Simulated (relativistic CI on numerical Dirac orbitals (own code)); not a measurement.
Electric-dipole lines of Fl3+

These numbers are calculated, not measured: Dirac-Coulomb-Breit CI, orbitals from a KLI potential per configuration, a model potential for QED, valence Slater integrals scaled by 0.85, P86 correlation energy added to each configuration (own radial code, finite nucleus).

Configurations in the expansion (outside the closed core [Rn] 5f14): 6d10 7s, 6d9 7s2, 6d10 7p, 6d10 7d, 6d9 7s 7p, 6d9 7s 6f, 6d10 7f, 6d10 8s, 6d10 8p, 6d10 6f, 6d9 7s 8s. Double excitations out of closed p, d and f shells are left out; levels of such configurations are missing from the list, as are those of other unlisted configurations, and high levels can miss mixing partners.

```csv
λ vac (nm),Lower,Upper,A (s⁻¹),gf,Branching (%)
31.187,6d10 7s 2S_1/2 [1],6d9 7s 6f 2P°_1/2 [84],1.65e+11,4.81e+00,99.6
31.297,6d10 7s 2S_1/2 [1],6d9 7s 6f 2P°_3/2 [83],1.64e+11,9.62e+00,99.8
35.544,6d10 7s 2S_1/2 [1],6d9 7s 6f 2D°_3/2 [66],3.24e+10,2.45e+00,99.5
36.000,6d10 7s 2S_1/2 [1],6d9 7s 6f 2P°_1/2 [65],3.86e+10,1.50e+00,99.7
57.660,6d10 7s 2S_1/2 [1],6d9 7s 7p 2P°_3/2 [20],8.07e+09,1.61e+00,38.4
60.757,6d10 7s 2S_1/2 [1],6d9 7s 7p 2P°_1/2 [18],8.16e+09,9.03e-01,98.1
62.009,6d10 7s 2S_1/2 [1],6d9 7s 7p 2P°_3/2 [17],3.79e+09,8.75e-01,94.9
64.729,6d9 7s2 2D_3/2 [3],6d9 7s 7p 2D°_3/2 [29],1.57e+10,3.95e+00,99.7
65.412,6d9 7s2 2D_5/2 [2],6d9 7s 7p 2D°_5/2 [21],1.43e+10,5.52e+00,99.4
66.372,6d9 7s2 2D_3/2 [3],6d9 7s 7p 2F°_5/2 [27],1.28e+10,5.08e+00,97.0
66.429,6d9 7s2 2D_5/2 [2],6d9 7s 7p 2P°_3/2 [20],1.30e+10,3.43e+00,61.6
66.742,6d9 7s2 2D_3/2 [3],6d9 7s 7p 2P°_1/2 [26],1.39e+10,1.85e+00,88.0
67.340,6d9 7s2 2D_5/2 [2],6d9 7s 7p 2F°_7/2 [19],1.31e+10,7.14e+00,100.0
69.878,6d10 7s 2S_1/2 [1],6d10 7p 2P°_3/2 [13],4.34e+09,1.27e+00,85.0
72.853,6d10 7p 2P°_1/2 [4],6d10 7d 2D_3/2 [30],6.09e+09,1.94e+00,90.4
118.07,6d10 7p 2P°_3/2 [11],6d10 7d 2D_5/2 [31],1.74e+09,2.19e+00,49.5
123.54,6d10 7p 2P°_3/2 [13],6d10 7d 2D_5/2 [31],1.36e+09,1.86e+00,38.5
128.24,6d9 7s2 2D_5/2 [2],6d9 7s 7p 4F°_7/2 [6],5.59e+08,1.10e+00,100.0
130.33,6d9 7s 7p 4F°_9/2 [14],6d9 7s 8s 4D_7/2 [32],1.87e+09,3.81e+00,37.5
132.00,6d9 7s 7p 2F°_7/2 [25],6d9 7s 8s 2D_5/2 [53],1.89e+09,2.96e+00,40.0
```

Terms are leading LS components. Brackets give the number of a level in order of energy, since labels repeat. The list gives strong lines, with weight on those to low levels, without lines whose two gauges differ by over a factor of 2.5, and without lines across small gaps between configurations, and without 46 lines that miss the measured interval by over 3.5 %, start from a term whose rates miss tabulated ones by over 60 %, have gauges far apart or, lacking measured levels, span too small a gap for the errors found; lines with a level outside our table were not tested and can miss by more. Levels whose partners in the same complex of configurations lie outside the list can be far off, and so can their lines. Rates are taken at the computed energies, electric ones in the length gauge.

For a near-neutral ion this model can misplace configurations by up to about 10,000 cm⁻¹ (more where the count of f electrons changes) and terms by 10 to 25 % of their spread. Rates follow the energies as ν³ (E1, M1) or ν⁵ (E2), so they and the lifetimes can be off by large factors. The fine structure of a lone outer electron comes out too small, for d and f at times inverted, and misplaced configurations move strength between like terms.

LS names give the leading component of a level, which can be under half, so a name can repeat, a term be missing and a line seem to break the LS rules.

Run time: the run behind this took 2.7 s (wall time) on one thread of Arm Neoverse N1. The host was shared, so the time is rough.
